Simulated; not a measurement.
Reaction (formal exchange of groups at a Zn–Si bond): `C[SiH](F)[ZnH]` + `[BH2][Zn][SiH3]` → `[BH2][Zn][SiH2][ZnH]` + `C[SiH2]F`

Gas-phase electronic energies from the program, PBE0-D4/def2-TZVP geometries. CBS: MP2 limit from def2 TZ/QZ plus the TZ coupled-cluster correction, frozen cores. DFT in def2-TZVPP. B3LYP here is the variant with VWN-RPA as its local correlation; programs differ in this. Scalar relativity is left out up to krypton. One conformer a species, not always the lowest.

(1) Is it downhill or uphill in electronic energy at CCSD(T)/CBS, and by how much? (Estimate.)

(2) What do these levels give: r2SCAN-D4, ωB97M-V, PBE, r2SCAN, B3LYP, MP2/def2-TZVPP, SCS-MP2/def2-TZVPP, CCSD/def2-TZVPP, CCSD(T)/def2-TZVPP, HF/def2-QZVPP, HF/CBS(def2), MP2/CBS(def2)? (Estimate.)

Largest T1 diagnostic among the species: 0.015.

Results:

(1) Computed: Downhill: ΔE = -8.2 kcal/mol.

(2) Computed: r2SCAN-D4 -8.1, ωB97M-V -7.0, PBE -7.3, r2SCAN -8.2, B3LYP -7.0, MP2/def2-TZVPP -8.9, SCS-MP2/def2-TZVPP -8.1, CCSD/def2-TZVPP -7.8, CCSD(T)/def2-TZVPP -8.1, HF/def2-QZVPP -7.2, HF/CBS(def2) -7.2, MP2/CBS(def2) -9.0 kcal/mol.

In def2-TZVPP, CCSD(T) changes the Hartree–Fock value by −0.9 kcal/mol (the triples alone add −0.3 kcal/mol) and MP2 changes it by −1.8 kcal/mol.

Wall times of runs on species here (8 to 9 atoms): CCSD(T)/def2-TZVPP single point, 1.9 s on one NVIDIA H100 GPU, with 2 threads; PBE0-D4/def2-TZVP vibrational analysis (3 runs), 39 s to 1.9 min each on 2 threads, plus one NVIDIA H100 GPU for one of the runs. They ran on AMD EPYC 7R13 or Arm Neoverse V1. The hosts and some GPUs were shared, so the times are rough. The program was a development build.
